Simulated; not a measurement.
`C[CH2][AlH][I]`, charge 0, multiplicity 1.

Task: Give a relaxed structure at PBE0-D4/def2-TZVP (the Gaussian-basis code of the program). (An estimate is asked.)

Result: The calculation gave: 
Cartesian coordinates in Å:
```
C -0.896 0.616 -0.759
C 0.171 0.628 0.332
Al 1.031 -1.065 0.773
I 0.321 -3.131 -0.409
H -1.720 -0.056 -0.509
H -1.321 1.611 -0.922
H -0.492 0.272 -1.714
H 0.977 1.330 0.078
H -0.242 1.018 1.273
H 2.171 -1.224 1.857
```
Point group Cs.
This is one stationary point; other conformers may exist.

Wall-clock time of a run on this molecule (10 atoms): PBE0-D4/def2-TZVP relaxation, 20 s. It ran on 4 threads of Arm Neoverse V1. The host was shared with other jobs. The program was a development build.
